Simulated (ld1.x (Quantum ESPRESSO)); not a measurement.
# zinc TM: all-electron and pseudo phase curves

ld1.x (Quantum ESPRESSO) 7.5 input, shortened:

```
&input
   title='Zn', zed=30., rel=1, dft='PBE', iswitch=3,
   config='[Ar] 3d10 4s2 4p0'
 /
 &inputp
   pseudotype=2, tm=.true., lloc=1,
   nlcc=.false.
 /
3
4S  1  0   2.00   0.00  1.45  1.45  0.0
3D  3  2  10.00   0.00  0.90  0.90  0.0
4P  2  1   0.00   0.00  2.35  2.35  0.0
 &test
   configts(1)='3d10 4s2 4p0'
 /
```

The phase is arctan(r·u′/u) with u = r·R(r), unwrapped; energies in Ry, scanned from -3 to 5 Ry. A pole is an energy at which the radial function vanishes at the test radius. The pseudo phase is shifted by a multiple of π to meet the all-electron one at the reference energy, and phase errors are pseudo minus all-electron; the curves can meet again beyond the range given. Levels narrower than the energy grid can be missing from the lists of poles.

For each channel, where are the poles, and over which energies does the pseudopotential scatter like the atom?

```tsv
channel	radius (bohr)	reference energy (Ry)	poles, all-electron	poles, pseudo	unbroken range about the reference energy with phases within 0.05 rad	phase error 1 Ry above the reference energy (rad)
s	2.54	-0.44	1.10	1.24	below 2.3	+0.012
p	2.54	-0.08	2.21	2.12	below 3.7	-0.006
d	2.54	-0.75	-0.67, 4.21	-0.67	below 0.5	+0.033
```

Note: ghost state, extra bound levels that the all-electron valence spectrum of the same l lacks: s at -148.1 eV. A true bound ghost makes a file unfit for plane-wave use.

Phases in the d channel:

```
E (Ry)  all-electron  pseudo
 -3.00         1.353   1.355
 -2.76         1.345   1.346
 -2.52         1.335   1.337
 -2.28         1.323   1.325
 -2.04         1.309   1.312
 -1.80         1.292   1.295
 -1.56         1.269   1.273
 -1.32         1.233   1.239
 -1.08         1.159   1.168
 -0.84         0.620   0.639
 -0.60        -1.693  -1.687
 -0.36        -1.829  -1.817
 -0.12        -1.893  -1.875
  0.12        -1.949  -1.923
  0.36        -2.013  -1.974
  0.60        -2.095  -2.035
  0.84        -2.213  -2.114
  1.08        -2.394  -2.223
  1.32        -2.690  -2.384
  1.56        -3.145  -2.630
  1.80        -3.648  -2.993
  2.04        -4.013  -3.432
  2.28        -4.236  -3.811
  2.52        -4.376  -4.071
  2.76        -4.469  -4.241
  3.00        -4.535  -4.354
  3.24        -4.585  -4.434
  3.48        -4.625  -4.494
  3.72        -4.658  -4.539
  3.96        -4.686  -4.576
  4.20        -4.711  -4.606
  4.44        -4.734  -4.631
  4.68        -4.756  -4.653
  4.92        -4.778  -4.672
```

Run time: the run behind this took 1.4 s of wall time on one thread (processor not recorded).
